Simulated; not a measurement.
Neutral francium, [Rn] 7s1. Calculated with a radial shooting solver on a logarithmic mesh with Libxc functionals: non-relativistic Kohn-Sham, exchange-only LDA, spin-polarised, spherical densities, point nucleus. Every spin shell is full or empty, so the densities are truly spherical. Functionals are evaluated on that one density, not self-consistently. Rank these orbital-free kinetic functionals by their error against the exact value of the orbitals, and give that value: Thomas-Fermi, von Weizsacker, TF + vW, TF + vW/9, TF + vW/5, revAPBEK, Pearson, PG1.

Answer. Exact: 22461.2 hartree. From best to worst, with 100 (|E| - |E exact|)/|E exact| (equal figures are ties): revAPBEK +0.19, TF + vW/9 -0.66, Pearson -0.80, TF + vW/5 +2.40, Thomas-Fermi -4.48, PG1 +12.00, TF + vW +29.91, von Weizsacker -65.61.

Time and hardware: the calculation behind this took 0.27 s (wall time) on one thread (processor not recorded).
